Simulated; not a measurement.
A run on C₄H₁₂FInN₂ (`C[N](C)[In]([F])[N](C)C`) with other settings.

```yaml
crystal:
  periodic: [false, false, false]
  atoms:
    - {symbol: C, position_ang: [2.149160, -1.332247, -0.475349]}
    - {symbol: N, position_ang: [1.389577, -0.328618, -1.278476]}
    - {symbol: C, position_ang: [1.966569, 0.179146, -2.420096]}
    - {symbol: In, position_ang: [-0.248175, 0.524473, -0.468980]}
    - {symbol: F, position_ang: [-0.928626, 1.962123, -1.798512]}
    - {symbol: N, position_ang: [-1.618788, 0.287362, 1.023824]}
    - {symbol: C, position_ang: [-1.256791, -0.525657, 2.158235]}
    - {symbol: C, position_ang: [-2.616218, 1.232929, 1.217202]}
    - {symbol: H, position_ang: [3.078135, -0.885033, -0.126033]}
    - {symbol: H, position_ang: [2.432180, -2.198362, -1.126934]}
    - {symbol: H, position_ang: [1.551654, -1.723332, 0.335452]}
    - {symbol: H, position_ang: [2.233377, -0.662473, -3.157097]}
    - {symbol: H, position_ang: [2.929744, 0.661881, -2.205366]}
    - {symbol: H, position_ang: [1.353702, 0.858680, -2.933926]}
    - {symbol: H, position_ang: [-0.441900, -1.256061, 1.948849]}
    - {symbol: H, position_ang: [-2.147504, -1.159546, 2.381173]}
    - {symbol: H, position_ang: [-0.924444, 0.024212, 3.002724]}
    - {symbol: H, position_ang: [-3.629342, 0.636955, 1.394153]}
    - {symbol: H, position_ang: [-2.804320, 1.801281, 0.413793]}
    - {symbol: H, position_ang: [-2.454416, 1.864880, 2.056487]}
basis:
  gaussian: {orbitals: def2-TZVP, fitting: {mean_field: cc-pVTZ-jkfit}}
hamiltonian: {xc: {name: RPBE}}
accuracy: high
```

```sh
$ dft run in.yaml --threads 4 --pin off --events-out ev --progress --plain --max-ram 66560MiB --backend cuda --devices 0, --max-vram 37GiB
```

Output, abridged:

```
Functional definition: RPBE
Error: <dir> the basis set cc-pVTZ-JKFIT has no functions for In
```

It took 1.9 s on 4 threads of an AMD EPYC 7R13 on a shared host and a share of an NVIDIA H100 80 GB, with 0.73 GiB of host memory at the peak.
